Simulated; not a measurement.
The aim was a calculation of C3H9O (SMILES CC[OH+]C), charge +1, singlet, at a GFN2-xTB geometry with PBE/def2-SV(P).

Input for the program:
Input:
```yaml
crystal:
  periodic: [false, false, false]
  atoms:
    - {symbol: O, position_ang: [0.05586026, -0.68329506, 0.10783272]}
    - {symbol: C, position_ang: [-0.01267142, 0.78735284, 0.04115579]}
    - {symbol: C, position_ang: [1.38355249, -1.24026318, -0.03569941]}
    - {symbol: C, position_ang: [-1.46605047, 1.19333821, -0.02607106]}
    - {symbol: H, position_ang: [0.46194579, 1.14755225, 0.95586541]}
    - {symbol: H, position_ang: [0.54921487, 1.13949274, -0.82841198]}
    - {symbol: H, position_ang: [1.30407869, -2.32340103, 0.04514691]}
    - {symbol: H, position_ang: [1.83952611, -0.96559385, -0.98766160]}
    - {symbol: H, position_ang: [1.99255470, -0.86591714, 0.78630868]}
    - {symbol: H, position_ang: [-1.93476522, 0.85317512, -0.94730704]}
    - {symbol: H, position_ang: [-2.01811662, 0.80424113, 0.82553218]}
    - {symbol: H, position_ang: [-1.53452893, 2.27727882, -0.00067742]}
    - {symbol: H, position_ang: [-0.53577495, -1.04303488, -0.58776898]}
basis:
  gaussian:
    orbitals: def2-SV_P_.json
hamiltonian:
  xc: pbe
total_charge: 1
magnetization: {spin_polarized: true, initial_magnetization: 2}
```
The basis file holds def2-SV(P) in the JSON format of the Basis Set Exchange.

The log (banner, timings and long lists left out):

```
Functional definition: PBE
1067 factors; their error is unknown
mean field evaluation 1: about -5258.9660 eV, gradient 6.0e1 eV
mean field evaluation 2: about -5228.8800 eV, gradient 9.6e1 eV
mean field evaluation 4: about -5272.2694 eV, gradient 2.7e1 eV
mean field evaluation 8: about -5277.2495 eV, gradient 8.5e-1 eV
mean field evaluation 16: about -5277.2127 eV, gradient 9.3e-3 eV
mean field evaluation 32: about -5273.1176 eV, gradient 1.1e1 eV
mean field -5277.21270323 eV, -193.9339898206 hartree, gradient 1.3e-5 eV, S^2 2.001440; 6 other end points of the search recorded, 0 dependent functions left out
reference -5277.21274116 eV, -193.9339912144 hartree; 18, 16 occupied and 56, 58 virtual orbitals, 1067 factors
Total energy: -5277.21274116 eV, -193.9339912144 hartree
```

**Question.** Why isn't this the intended calculation, and what should change?

**Answer.** 2 unpaired electrons were typed, another state of the same parity. The run ends without an error, but with the wrong result: -193.93399 Eh against -194.22735 Eh for the correct input (184.1 kcal/mol). Signs: <S^2> 2.00 in place of 0.00. Mend: 0.
```diff
 total_charge: 1
-magnetization: {spin_polarized: true, initial_magnetization: 2}
```
